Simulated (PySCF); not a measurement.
CH7ClSi2 (SMILES [SiH3]C[SiH2]Cl), singlet, at a GFN2-xTB geometry; PBE0/6-31G, IEF-PCM(acetonitrile) (PySCF).

PySCF was given this input:
```python
from pyscf import gto, scf, dft, solvent

mol = gto.Mole()
mol.atom = '''
    Si   -2.13817092   -0.17200780   -0.17448338
    C    -0.52500369   -1.10104477   -0.58321748
    Si    1.00365869   -0.60149316    0.42052471
    Cl    1.45751809    1.32582424    0.02739657
    H    -1.97520985    1.25933847   -0.42278547
    H    -2.47976387   -0.40452065    1.23086803
    H    -3.20726069   -0.69714796   -1.02924080
    H    -0.31151928   -0.96976668   -1.64523740
    H    -0.69402488   -2.16854412   -0.44149243
    H     0.75696625   -0.71744811    1.85616039
    H     2.16619837   -1.40564084    0.04071226
'''
mol.basis = '6-31g'
mol.verbose = 4
mol.build()

mf = dft.RKS(mol)
mf.xc = 'pbe0'
mf = mf.PCM()
mf.with_solvent.method = 'IEF-PCM'
mf.with_solvent.eps = 35.688
mf.kernel()
mf.analyze()
```

Output, abridged:

```
PySCF version 2.14.0

[INPUT] verbose = 4
[INPUT] num. atoms = 11
[INPUT] num. electrons = 58
[INPUT] charge = 0
[INPUT] spin (= nelec alpha-beta = 2S) = 0
[INPUT] symmetry False subgroup None
[INPUT] Mole.unit = angstrom
[INPUT] Symbol           X                Y                Z      unit          X                Y                Z       unit  Magmom
[INPUT]  1 Si    -2.138170920000  -0.172007800000  -0.174483380000 AA   -4.040557446309  -0.325047633289  -0.329725801488 Bohr   0.0
[INPUT]  2 C     -0.525003690000  -1.101044770000  -0.583217480000 AA   -0.992113188486  -2.080673066185  -1.102121308259 Bohr   0.0
[INPUT]  3 Si     1.003658690000  -0.601493160000   0.420524710000 AA    1.896640046640  -1.136657338199   0.794676530512 Bohr   0.0
[INPUT]  4 Cl     1.457518090000   1.325824240000   0.027396570000 AA    2.754310011699   2.505444702910   0.051772014052 Bohr   0.0
[INPUT]  5 H     -1.975209850000   1.259338470000  -0.422785470000 AA   -3.732605655043   2.379804806429  -0.798948747746 Bohr   0.0
[INPUT]  6 H     -2.479763870000  -0.404520650000   1.230868030000 AA   -4.686074567892  -0.764433240231   2.326003472183 Bohr   0.0
[INPUT]  7 H     -3.207260690000  -0.697147960000  -1.029240800000 AA   -6.060844314184  -1.317418712699  -1.944983228228 Bohr   0.0
[INPUT]  8 H     -0.311519280000  -0.969766680000  -1.645237400000 AA   -0.588686121722  -1.832593429929  -3.109048095891 Bohr   0.0
[INPUT]  9 H     -0.694024880000  -2.168544120000  -0.441492430000 AA   -1.311516946834  -4.097954475836  -0.834299778769 Bohr   0.0
[INPUT] 10 H      0.756966250000  -0.717448110000   1.856160390000 AA    1.430458898039  -1.355780436487   3.507634780366 Bohr   0.0
[INPUT] 11 H      2.166198370000  -1.405640840000   0.040712260000 AA    4.093521650779  -2.656276217104   0.076935021312 Bohr   0.0

nuclear repulsion = 269.987857830692
number of shells = 40
number of NR pGTOs = 188
number of NR cGTOs = 62
basis = 6-31g
ecp = {}

******** <class 'pyscf.solvent._attach_solvent.PCMRKS'> ********
method = PCMRKS
initial guess = minao
damping factor = 0
level_shift factor = 0
DIIS = <class 'pyscf.scf.diis.CDIIS'>
diis_start_cycle = 1
diis_space = 8
diis_damp = 0
SCF conv_tol = 1e-09
SCF conv_tol_grad = None
SCF max_cycles = 50
direct_scf = True
direct_scf_tol = 1e-13
XC library pyscf.dft.libxc version 7.1.2
    S. Lehtola, C. Steigemann, M. J. T. Oliveira, and M. A. L. Marques,  SoftwareX 7, 1–5 (2018)
XC functionals = pbe0
    C. Adamo and V. Barone,  J. Chem. Phys. 110, 6158 (1999)
    M. Ernzerhof and G. E. Scuseria,  J. Chem. Phys. 110, 5029 (1999)
radial grids:
    Treutler-Ahlrichs [JCP 102, 346 (1995); DOI:10.1063/1.469408] (M4) radial grids

becke partition: Becke, JCP 88, 2547 (1988); DOI:10.1063/1.454033
pruning grids: <function nwchem_prune>
grids dens level: 3
symmetrized grids: False
atomic radii adjust function: <function treutler_atomic_radii_adjust>
small_rho_cutoff = 0
******** <class 'pyscf.solvent.pcm.PCM'> (In testing) ********

WARN: PCM is an experimental feature. It is still in testing.
Features and APIs may be changed in the future.

lebedev_order = 29 (302 grids per sphere)
eps = 35.688
frozen = False
Set gradient conv threshold to 3.16228e-05
Initial guess from minao.
tot grids = 140016
PCM E_diel = -0.000377862259056275
Solvent Energy = -0.000377862259056275
init E= -1081.05223565712
  HOMO = -0.324635615645343  LUMO = -0.00531496829723288  gap/eV = 8.68916
PCM E_diel = -0.00696245829600166
Solvent Energy = -0.00696245829600166
cycle= 1 E= -1080.9040777316  delta_E= 0.148  |g|= 0.348  |ddm|= 2.79
  HOMO = -0.28227426835576  LUMO = 0.0180072995506875  gap/eV = 8.17108
PCM E_diel = -0.00458254923567241
Solvent Energy = -0.00458254923567241
cycle= 2 E= -1080.90118700424  delta_E= 0.00289  |g|= 0.369  |ddm|= 0.854
  HOMO = -0.315923423053226  LUMO = 0.0167413504171301  gap/eV = 9.05227
PCM E_diel = -0.00499488867713953
Solvent Energy = -0.00499488867713953
cycle= 3 E= -1080.94073590495  delta_E= -0.0395  |g|= 0.037  |ddm|= 0.426
  HOMO = -0.312807655204189  LUMO = 0.0190067086594816  gap/eV = 9.02913
PCM E_diel = -0.00539420293958335
Solvent Energy = -0.00539420293958335
cycle= 4 E= -1080.94112984651  delta_E= -0.000394  |g|= 0.0106  |ddm|= 0.0629
  HOMO = -0.312900577017875  LUMO = 0.0191932354396185  gap/eV = 9.03673
PCM E_diel = -0.00529857067081894
Solvent Energy = -0.00529857067081894
cycle= 5 E= -1080.94116504914  delta_E= -3.52e-05  |g|= 0.00153  |ddm|= 0.0168
  HOMO = -0.313176385478719  LUMO = 0.0189461317267214  gap/eV = 9.03751
PCM E_diel = -0.00530835767789544
Solvent Energy = -0.00530835767789544
cycle= 6 E= -1080.94116587647  delta_E= -8.27e-07  |g|= 0.000209  |ddm|= 0.003
  HOMO = -0.31314279110076  LUMO = 0.0189850373014615  gap/eV = 9.03766
PCM E_diel = -0.00530738896927407
Solvent Energy = -0.00530738896927407
cycle= 7 E= -1080.94116589318  delta_E= -1.67e-08  |g|= 1.4e-05  |ddm|= 0.000408
  HOMO = -0.313142705165228  LUMO = 0.0189833405121531  gap/eV = 9.03761
PCM E_diel = -0.00530748491988105
Solvent Energy = -0.00530748491988105
cycle= 8 E= -1080.94116589329  delta_E= -1.05e-10  |g|= 3.24e-06  |ddm|= 4.38e-05
  HOMO = -0.313142796624805  LUMO = 0.0189837388769285  gap/eV = 9.03762
PCM E_diel = -0.00530749670299098
Solvent Energy = -0.00530749670299098
Extra cycle  E= -1080.94116589329  delta_E= -4.55e-13  |g|= 1.8e-06  |ddm|= 9.72e-06
converged SCF energy = -1080.94116589329
**** SCF Summaries ****
Total Energy =                       -1080.941165893288144
Nuclear Repulsion Energy =             269.987857830692292
One-electron Energy =                -2030.722510859299291
Two-electron Energy =                  679.798794632021782
Two-electron Coulomb Energy =          757.534380268027462
DFT Exchange-Correlation Energy =      -77.735585636005709
HOMO-LUMO gap [eV] =                     9.037623365022917
**** MO energy ****
MO #1   energy= -101.691475849533  occ= 2
MO #2   energy= -66.2912085709155  occ= 2
MO #3   energy= -66.2440855295631  occ= 2
MO #4   energy= -10.227541088803   occ= 2
MO #5   energy= -9.52773338463971  occ= 2
MO #6   energy= -7.26105612083598  occ= 2
MO #7   energy= -7.25306360934768  occ= 2
MO #8   energy= -7.25295008632287  occ= 2
MO #9   energy= -5.38269524026675  occ= 2
MO #10  energy= -5.33672990655319  occ= 2
MO #11  energy= -3.71840228114409  occ= 2
MO #12  energy= -3.71366254682382  occ= 2
MO #13  energy= -3.71318776326204  occ= 2
MO #14  energy= -3.66936618037798  occ= 2
MO #15  energy= -3.66933275379421  occ= 2
MO #16  energy= -3.66905660760463  occ= 2
MO #17  energy= -0.872413551946765 occ= 2
MO #18  energy= -0.728672340754394 occ= 2
MO #19  energy= -0.565514426231169 occ= 2
MO #20  energy= -0.541911952778839 occ= 2
MO #21  energy= -0.444927218996829 occ= 2
MO #22  energy= -0.418836388380947 occ= 2
MO #23  energy= -0.398335424708847 occ= 2
MO #24  energy= -0.391972576605068 occ= 2
MO #25  energy= -0.355643152195264 occ= 2
MO #26  energy= -0.352722832581938 occ= 2
MO #27  energy= -0.343798346898276 occ= 2
MO #28  energy= -0.322993489567463 occ= 2
MO #29  energy= -0.313142796624805 occ= 2
MO #30  energy= 0.0189837388769285 occ= 0
MO #31  energy= 0.0419895639835814 occ= 0
MO #32  energy= 0.0787277385880598 occ= 0
MO #33  energy= 0.0852986735550847 occ= 0
MO #34  energy= 0.095382315478773  occ= 0
MO #35  energy= 0.118901734181908  occ= 0
MO #36  energy= 0.134221508418431  occ= 0
MO #37  energy= 0.141692878559893  occ= 0
 ** Mulliken pop on meta-lowdin orthogonal AOs  **
 ** Mulliken pop  **
 ** Mulliken atomic charges  **
charge of    0Si =      0.35244
charge of    1C =     -0.63393
charge of    2Si =      0.56478
charge of    3Cl =     -0.31481
charge of    4H =     -0.05707
charge of    5H =     -0.05927
charge of    6H =     -0.05448
charge of    7H =      0.15006
charge of    8H =      0.15620
charge of    9H =     -0.05362
charge of   10H =     -0.05030
Dipole moment(X, Y, Z, Debye): -0.91970, -3.24996, -0.10489
```
